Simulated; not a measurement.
Compare A (`NC[SiH2][AlH2]`) with its isomer B (`C[NH][AlH][SiH3]`).

Isolated molecules relaxed with PBE0-D4/def2-TZVP; ΔE leaves out vibrations. CCSD(T)/CBS is the MP2 limit (def2-TZVPP, def2-QZVPP) plus CCSD(T) − MP2 in def2-TZVPP, frozen cores. DFT in def2-TZVPP. B3LYP here is the variant with VWN-RPA as its local correlation; programs differ in this. One conformer a species, not always the lowest.

(1) Which is lower in electronic energy at CCSD(T)/CBS, and by how much? (Estimate.)

(2) Give E(B) − E(A) in kcal/mol with B3LYP-D4, HF/def2-TZVPP, MP2/def2-TZVPP, PBE0-D4, CCSD/def2-TZVPP, r2SCAN-D4, B2PLYP. (Estimate.)

Largest T1 diagnostic: 0.013.

## Answers

(1) Computed: B, by 29.7 kcal/mol.

(2) The calculation gave: B3LYP-D4 -30.3, HF/def2-TZVPP -29.7, MP2/def2-TZVPP -30.6, PBE0-D4 -28.5, CCSD/def2-TZVPP -29.9, r2SCAN-D4 -30.4, B2PLYP -30.7. None reverses the order clearly.

Wall times of runs on species here (12 atoms): PBE0-D4/def2-TZVPP single point (2 runs), 2.1 to 3.6 s each; PBE0-D4/def2-TZVP vibrational analysis, 2.3 min. They ran on 4 threads of Arm Neoverse V2 or Intel Xeon Platinum 8375C. The hosts were shared, and the program was a development build.
